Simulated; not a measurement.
Consider the formal exchange of groups at a C–F bond: `FCc1ccccc1` + `FC(F)F` → `FC(F)(F)Cc1ccccc1` + H–F.

Program: an electronic-structure code. Geometries: PBE0-D4/def2-TZVP. ΔE: electronic, gas phase. CBS: MP2 limit from def2 TZ/QZ plus the TZ coupled-cluster correction, frozen cores. This one scheme is used for every species. DFT in def2-TZVPP. Each species was taken in one conformer, which may not be the lowest.

```json
{"species": "`FCc1ccccc1`", "ωB97M-V energy (Eh)": "-370.79886"}
{"species": "`FC(F)F`", "ωB97M-V energy (Eh)": "-338.30973"}
{"species": "`FC(F)(F)Cc1ccccc1`", "ωB97M-V energy (Eh)": "-608.67478"}
{"species": "H–F", "ωB97M-V energy (Eh)": "-100.46072"}
```

Task: Work out ΔE.

Result: ΔE = (-608.67478) + (-100.46072) − (-370.79886) − (-338.30973) = -0.02691 Eh = -0.73 eV. CCSD(T)/CBS gives -0.83 eV.

Largest T1 diagnostic among the species: 0.012.

In def2-TZVPP, CCSD(T) changes the Hartree–Fock value by −0.29 eV (the triples alone add −0.03 eV) and MP2 changes it by −0.38 eV. At CCSD(T), def2-SVP lies +0.11 eV from the extrapolated value and def2-TZVPP +0.05 eV.

Wall times of runs on species here: PBE0-D4/def2-TZVP relaxation (4 runs), 0.76 to 52 s each. They ran on 2 to 4 threads of various AMD EPYC and Arm Neoverse processors (where recorded), plus one NVIDIA H100 GPU for one of the runs. Some shared hosts and GPUs; development build.
